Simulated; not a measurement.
All-electron atom: the tungsten ion W+ in [Xe] 4f14 5d4 6s1.

Method: Dirac Kohn-Sham, PBEsol, spin-unpolarised, spherical densities, finite nucleus; open shells fill j = l - 1/2 first; Fermi nuclear charge, rms radius 5.3658 fm; computed with a radial shooting solver on a logarithmic mesh with Libxc functionals.

Energy parts (hartree):
| part | energy |
|---|---|
| total | -16158.3035 |
| kinetic | 18194.6369 |
| electron-nucleus | -40340.0564 |
| Hartree | 6307.1844 |
| exchange-correlation | -320.0683 |

Orbitals (lengths in bohr, moments of r in powers of bohr; <r^-3> diverges for s and p1/2; r(max) is where P^2 peaks; r(90%) holds 90 % of the orbital's charge):
| orbital | occ. | eigenvalue (hartree) | r(90%) | r(max) | <r> | <r^-3> | small-component weight |
|---|---|---|---|---|---|---|---|
| 1s1/2 | 2 | -2548.681 | 0.0334 | 0.01146 | 0.01835 | - | 7.78e-02 |
| 2s1/2 | 2 | -439.8437 | 0.120 | 0.06590 | 0.07697 | - | 1.76e-02 |
| 2p1/2 | 2 | -420.7583 | 0.106 | 0.04897 | 0.06366 | - | 1.77e-02 |
| 2p3/2 | 4 | -371.0769 | 0.116 | 0.05581 | 0.07162 | 16320 | 1.60e-02 |
| 3s1/2 | 2 | -101.4805 | 0.295 | 0.1856 | 0.2006 | - | 5.80e-03 |
| 3p1/2 | 2 | -92.95294 | 0.287 | 0.1737 | 0.1906 | - | 5.75e-03 |
| 3p3/2 | 4 | -82.21164 | 0.307 | 0.1878 | 0.2054 | 3690 | 5.25e-03 |
| 3d3/2 | 4 | -67.80263 | 0.280 | 0.1470 | 0.1797 | 638.2 | 5.14e-03 |
| 3d5/2 | 6 | -65.46579 | 0.286 | 0.1509 | 0.1842 | 542.8 | 5.00e-03 |
| 4s1/2 | 2 | -21.12296 | 0.646 | 0.4212 | 0.4496 | - | 1.91e-03 |
| 4p1/2 | 2 | -17.58337 | 0.662 | 0.4208 | 0.4546 | - | 1.83e-03 |
| 4p3/2 | 4 | -15.09070 | 0.710 | 0.4505 | 0.4880 | 856.7 | 1.63e-03 |
| 4d3/2 | 4 | -9.26598 | 0.757 | 0.4471 | 0.5049 | 129.8 | 1.44e-03 |
| 4d5/2 | 6 | -8.80663 | 0.774 | 0.4565 | 0.5163 | 108.1 | 1.39e-03 |
| 4f5/2 | 6 | -1.51864 | 1.00 | 0.4259 | 0.6033 | 19.63 | 9.82e-04 |
| 4f7/2 | 8 | -1.43640 | 1.02 | 0.4309 | 0.6130 | 18.69 | 9.59e-04 |
| 5s1/2 | 2 | -3.15590 | 1.54 | 0.9637 | 1.069 | - | 4.26e-04 |
| 5p1/2 | 2 | -2.10803 | 1.72 | 1.034 | 1.179 | - | 3.50e-04 |
| 5p3/2 | 4 | -1.74738 | 1.88 | 1.119 | 1.284 | 121.3 | 2.98e-04 |
| 5d3/2 | 4 | -0.43937 | 3.06 | 1.467 | 1.938 | 8.290 | 1.33e-04 |
| 5d5/2 | 0 | -0.41118 | 3.19 | 1.515 | 2.012 | 6.619 | 1.23e-04 |
| 6s1/2 | 1 | -0.44416 | 4.32 | 2.574 | 2.962 | - | 5.68e-05 |

The highest occupied level is 5d3/2 at -11.956 eV. The density falls to 0.001 e/bohr^3 at r = 4.29 bohr. Summed over all electrons, <r^2> = 53.44 bohr^2, which gives a Langevin (diamagnetic) susceptibility term of -42.3 x 10^-6 cm^3/mol. The electron density at the nucleus is 1.422e+06 e/bohr^3. For comparison, the ionisation energy in NIST's Atomic Spectra Database is 16.4 eV (semi-empirical). In exact Kohn-Sham theory the highest level is minus the ionisation energy, but local and semilocal functionals leave it too shallow, through self-interaction and a potential that decays too fast; potentials with the right tail come closer.

Beside tabulated values, note that spin-unpolarised runs miss the spin-polarisation part of the exchange energy of open shells.

The run behind this took 0.2 s of wall time on one thread (processor not recorded).
